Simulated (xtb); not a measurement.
xtb input:

```bash
xtb mol.xyz --gfn 1 --sp --chrg 1 --uhf 0
```
mol.xyz:
```
15

F     -0.65681637     1.44045879     0.01880877
H     -1.43012142     1.81020578    -0.48448045
O      0.46308757    -0.79447366    -0.13146539
H      0.20193641    -1.41812017     0.62624811
H      1.46894481    -0.68359994    -0.22984102
O      2.99200354    -0.59664368    -0.40504062
H      3.44807134    -0.94368410    -1.18083338
H      3.56580657     0.06318740     0.00135754
O     -2.56830924     2.32024000    -1.22297436
H     -2.41858008     2.97822759    -1.91308911
H     -3.35212460     2.59114404    -0.72903590
O     -0.23822829    -2.40963822     1.71402199
H     -0.62408903    -3.27483033     1.53507441
H     -0.11345104    -2.33074870     2.66642774
H     -0.02347448     0.08821368    -0.09743991
```

### Question
What final total energy does it print?

### Answer
-28.87902 Eh (GFN1-xTB).

It need not be the lowest isomer of its formula.
